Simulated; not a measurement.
CH4BrFSi (`C[SiH](F)Br`). Charge 0, multiplicity 1.

```tsv
atom	x (Å)	y (Å)	z (Å)
C1	0.875	-0.526	-0.022
Si2	-0.632	0.536	-0.057
F3	-1.267	0.510	-1.520
Br4	-2.153	-0.242	1.349
H5	1.614	-0.155	-0.737
H6	1.321	-0.517	0.975
H7	0.625	-1.557	-0.280
H8	-0.383	1.950	0.292
```

Q: What are the harmonic wavenumbers in cm⁻¹ at PBE0-D4/def2-TZVP (finite differences of forces, unscaled)? (Best estimate.)

A: The calculation gave: 154, 172, 216, 272, 428, 673, 731, 770, 840, 883, 929, 1281, 1440, 1442, 2260, 3054, 3141, 3150.

Q: Is this a minimum?

A: Yes, all 18 modes are real.

Q: Give the ideal-gas thermochemistry at 298.15 K and 1 bar (rigid rotor, harmonic oscillator; point group C1, symmetry number 1).

A: Zero-point energy 130.6 kJ/mol; H(298) − E = 148.5 kJ/mol; entropy 329.8 J/(mol·K), of which translation 170.8, rotation 113.7, vibration 45.4; G(298) − E = 50.1 kJ/mol.

Q: And at 400, 500, 600, 800 and 1000 K?

A: 
```json
{"T (K)": "400", "H − E (kJ/mol)": "158.2", "S (J/mol/K)": "357.7", "G − E (kJ/mol)": "15.1"}
{"T (K)": "500", "H − E (kJ/mol)": "169.0", "S (J/mol/K)": "381.9", "G − E (kJ/mol)": "-21.9"}
{"T (K)": "600", "H − E (kJ/mol)": "180.9", "S (J/mol/K)": "403.4", "G − E (kJ/mol)": "-61.2"}
{"T (K)": "800", "H − E (kJ/mol)": "206.9", "S (J/mol/K)": "440.8", "G − E (kJ/mol)": "-145.7"}
{"T (K)": "1000", "H − E (kJ/mol)": "235.3", "S (J/mol/K)": "472.4", "G − E (kJ/mol)": "-237.1"}
```

Wall-clock times of runs on this molecule (8 atoms): PBE0-D4/def2-TZVP relaxation, 21 s; PBE0-D4/def2-TZVP vibrational analysis, 1.7 min. They ran on 4 threads of Intel Xeon Platinum 8259CL. The hosts were shared, and the program was a development build.
